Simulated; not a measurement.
Task: Species: the thorium ion Th2+. Configuration: [Xe] 4f14 5d10 6s1 6p6 6d2 7s1 (not the ground configuration). Method: scalar-relativistic Kohn-Sham, r2SCAN, spin-polarised, spherical densities, finite nucleus; open shells are filled with parallel spins first (spin-orbit coupling, left out, can overturn this in heavy ions); meta-GGA in the generalised Kohn-Sham scheme; Fermi nuclear charge, rms radius 5.7848 fm; computed with a radial shooting solver on a logarithmic mesh with Libxc functionals. Some entries of the table are withheld. Estimate them.

| orbital | occ. | eigenvalue (hartree) | <r^2> (bohr^2) |
|---|---|---|---|
| 1s up | 1 | -4044.487 | 0.0002786 |
| 1s down | 1 | -4044.484 | 0.0002786 |
| 2s up | 1 | -751.9044 | 0.004173 |
| 2s down | 1 | -751.9007 | 0.004173 |
| 2p up | 3 | -629.6366 | 0.003690 |
| 2p down | 3 | -629.6332 | 0.003690 |
| 3s up | 1 | -189.5165 | 0.02669 |
| 3s down | 1 | -189.5142 | 0.02669 |
| 3p up | 3 | -155.2464 | 0.02841 |
| 3p down | 3 | -155.2439 | 0.02841 |
| 3d up | 5 | -124.3471 | 0.02365 |
| 3d down | 5 | -124.3436 | 0.02365 |
| 4s up | 1 | -48.49247 | 0.1240 |
| 4s down | 1 | -48.48628 | 0.1240 |
| 4p up | 3 | -37.24385 | 0.1439 |
| 4p down | 3 | -37.23763 | 0.1439 |
| 4d up | 5 | -25.49103 | 0.1580 |
| 4d down | 5 | -25.48375 | 0.1579 |
| 4f up | 7 | -12.92934 | 0.1611 |
| 4f down | 7 | -12.92182 | 0.1610 |
| 5s up | 1 | -11.26680 | 0.5457 |
| 5s down | 1 | -11.25175 | 0.5456 |
| 5p up | 3 | -7.84176 | 0.6909 |
| 5p down | 3 | -7.82728 | 0.6893 |
| 5d up | 5 | -4.09896 | 0.9759 |
| 5d down | 5 | -4.07609 | 0.9674 |
| 6s up | 1 | -2.38547 | 2.605 |
| 6s down | 0 | -2.30876 | 2.594 |
| 6p up | 3 | -1.52118 | (1) |
| 6p down | 3 | -1.44038 | (2) |
| 6d up | 2 | -0.66284 | (3) |
| 7s up | 1 | -0.63510 | 12.64 |
| 6d down | 0 | -0.55498 | (4) |
| 7s down | 0 | -0.49741 | 13.92 |

Result: 
(1) 6p up <r^2> (bohr^2): 3.777
(2) 6p down <r^2> (bohr^2): 3.701
(3) 6d up <r^2> (bohr^2): 7.614
(4) 6d down <r^2> (bohr^2): 7.329

Run time: the run behind this needed 0.22 s (wall time) on one thread (processor not recorded).
